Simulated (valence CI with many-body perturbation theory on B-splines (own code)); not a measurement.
Results of a calculation; reference values are marked as such.
**Rg⁸⁰⁺: input, log and results**

Method: relativistic CI+MBPT: three valence electrons over a frozen Dirac-Fock core [Ar] 3d10, radial functions for each j: 6 s, 6 p, 5 d, 3 f, 1 g, with the one-electron correlation potential Σ1 (screened to all orders), the two-electron term Σ2, the three-electron term Σ3, Breit, model QED; selected single and double excitations, second order for the rest, scaled by the run's own slope (own B-spline code, finite nucleus).

Command, and the settings that its task file holds:

```sh
python run_cv.py task.json out
```

```
atom Rg  Z=111  mass_number=282  rms_radius_fm=6.0522
core [Ar] 3d10
valence 4s2 4p1
avg = 1
basis = S
breit = 1
cap = 10000
capref = 1200
cscale = 1
de = 0.0
dress = 0
eps = 2e-08
extrap = 1
h = 0.27
hh = 1
l2 = 3
lcore = 6
maxit = 60
n2 = 5
natural = 1
nlev = 21
nno = [3, 3, 3, 2, 1]
nroot = 26
nsp = [3, 3, 2, 1, 0]
pt2 = 1
qed = 1
rpa = 1
s1 = 0.8
s2 = 1
s3 = 1
screen = 1
tol = 2e-05
whole = 1
```

It took 23 s on 1 thread of Arm Neoverse V2 (shared host).

Log. The first blocks belong to the next ion, which gives the ionisation energy. Fields: 2J, parity (1 odd), roots, reference size, generating configurations, candidates as configurations/state functions, variational space P, stored matrix elements, Davidson steps; e2 is the range of second-order energies in hartree. The first line gives the box (bohr), its intervals, the orbitals and the steps of their self-consistent field. Window is the range of levels sought, series limit the energy at which the first omitted orbital would enter, core excitation an estimate of the first excitation out of the core, left out the lowest levels not solved, and shifts from estimates the range by which levels moved from their first estimate, all in cm⁻¹.

```
rmax 1.4 intervals 54 orbitals 36 references ['4s2 4p', '4s2 4d', '4s 4p2', '4s2 4f', '4s 4p 4d'] scf 2 t 0.9
2J=0 par=0 roots 2 ref 15 generators 2 cand 92/92 P 105/105 nnz 0 it 0
2J=0 par=0 roots 2 ref 15 generators 2 cand 2/2 P 105/105 nnz 0 it 0
   second order: generators 4 cand 2/2 e2 -0.00000 -0.00000
reference levels 489, estimated 60, window 14512949 1/cm; series limit 30860858, core excitation 32402646
2J=1 par=1 roots 3 ref 36 generators 6 cand 309/460 P 878/1311 nnz 0 it 3
2J=1 par=1 roots 3 ref 36 generators 8 cand 492/736 P 943/1400 nnz 0 it 4
   second order: generators 12 cand 582/882 e2 -0.00000 -0.00000
2J=1 par=0 roots 3 ref 36 generators 4 cand 300/443 P 814/1190 nnz 0 it 0
2J=1 par=0 roots 3 ref 36 generators 7 cand 350/525 P 874/1272 nnz 0 it 0
   second order: generators 10 cand 460/708 e2 -0.00000 -0.00000
2J=3 par=1 roots 6 ref 57 generators 7 cand 296/660 P 1158/2388 nnz 0 it 4
2J=3 par=1 roots 6 ref 57 generators 12 cand 673/1497 P 1231/2546 nnz 1.1e+06 it 4
   second order: generators 17 cand 600/1339 e2 -0.00000 -0.00000
2J=3 par=0 roots 6 ref 54 generators 6 cand 382/822 P 1103/2286 nnz 0 it 4
2J=3 par=0 roots 6 ref 54 generators 12 cand 513/1133 P 1191/2478 nnz 0 it 4
   second order: generators 18 cand 820/1810 e2 -0.00000 -0.00000
2J=5 par=0 roots 6 ref 56 generators 6 cand 607/1710 P 1235/2807 nnz 1.2e+06 it 4
2J=5 par=0 roots 6 ref 56 generators 12 cand 621/1633 P 1325/3083 nnz 1.4e+06 it 4
   second order: generators 19 cand 926/2291 e2 -0.00000 -0.00000
2J=5 par=1 roots 5 ref 54 generators 6 cand 535/1395 P 1170/2645 nnz 1.1e+06 it 3
2J=5 par=1 roots 5 ref 54 generators 9 cand 686/1773 P 1234/2814 nnz 1.3e+06 it 4
   second order: generators 18 cand 832/2170 e2 -0.00000 -0.00000
2J=7 par=1 roots 3 ref 44 generators 3 cand 383/1029 P 905/1952 nnz 0 it 4
2J=7 par=1 roots 3 ref 44 generators 6 cand 551/1455 P 966/2098 nnz 0 it 4
   second order: generators 14 cand 929/2488 e2 -0.00000 -0.00000
2J=7 par=0 roots 2 ref 43 generators 2 cand 359/986 P 877/1961 nnz 0 it 3
2J=7 par=0 roots 2 ref 43 generators 6 cand 788/2039 P 951/2157 nnz 0 it 4
   second order: generators 9 cand 714/1843 e2 -0.00000 -0.00000
2J=9 par=0 roots 1 ref 31 generators 1 cand 225/548 P 417/905 nnz 0 it 0
2J=9 par=0 roots 1 ref 31 generators 4 cand 753/1652 P 546/1159 nnz 0 it 0
   second order: generators 7 cand 1049/2510 e2 -0.00000 -0.00000
left out: unestimated 21092533, estimated 15649110, shifts from estimates -1 to 1
operators 1.6
```

The Davidson iterations converged.

The last digits are not significant, and no measured levels were compared; by estimate large intervals hold to a few tenths of a per cent, small ones and those within an open d or f shell to about a per cent. The start configuration was taken from a lighter ion of the sequence.

```
Valence energy                            : -859.205 hartree
Ionisation energy                         : 7556.3 eV
Reference configurations for the orbitals : 4s2 4p, 4s2 4d, 4s 4p2, 4s2 4f, 4s 4p 4d
Radial orbitals                           : 36
Box radius                                : 1.415 bohr
Largest variational space                 : 3083
Lowest levels                             : (4s^2 4p1/2) J=1/2 0.00, (4s 4p1/2^2) J=1/2 15.29, (4s^2 4p3/2) J=3/2 67.18, (4s 4p1/2 4p3/2) J=3/2 [a] 80.53, (4s 4p1/2 4p3/2) J=5/2 81.71, (4s 4p1/2 4p3/2) J=3/2 [b] 83.13, (4s 4p1/2 4p3/2) J=1/2 83.37, (4s^2 4d3/2) J=3/2 89.57, (4p1/2^2 4p3/2) J=3/2 98.36, (4s^2 4d5/2) J=5/2 101.49, (4s 4p1/2 4d3/2) J=3/2 [a] 101.77, (4s 4p1/2 4d3/2) J=5/2 102.93, (4s 4p1/2 4d3/2) J=1/2 104.63, (4s 4p1/2 4d3/2) J=3/2 [b] 105.00 Ry
```

Levels are named by their leading jj configuration (3d3/2^4 stands for four electrons in 3d with j = 3/2), which in mixed levels can hold well under half, so a name can repeat and another be missing. Letters in brackets count levels of one name in rising energy.
